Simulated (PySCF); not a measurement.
F4V, charge +1, singlet, geometry from GFN2-xTB (such geometries of metal compounds can be far from the true shape) (the multiplicity is a formal guess).

The PySCF input:
```python
from pyscf import gto, scf, dft

mol = gto.Mole()
mol.atom = '''
    V    -0.00000000   -0.00000000   -0.00000000
    F     1.05787016    0.73619422   -0.92212232
    F     0.75522470   -0.97142821    0.99867095
    F    -0.99429019   -0.84029363   -0.90370040
    F    -0.81880467    1.07552761    0.82715177
'''
mol.basis = 'pcseg-2'
mol.charge = 1
mol.verbose = 4
mol.build()

mf = dft.RKS(mol)
mf.xc = 'lda,vwn'
mf = mf.density_fit(auxbasis='def2-universal-jkfit')
mf.kernel()
mf.analyze()
```

Problem. Give the HOMO-LUMO gap at the level DF-SVWN5/pcseg-2 run with PySCF.

Solution. 5.92 eV

Problem. Give the total energy at the level DF-SVWN5/pcseg-2.

Solution. -1338.8188 Eh

Problem. What HOMO energy does DF-SVWN5/pcseg-2 give?

Solution. -18.69 eV
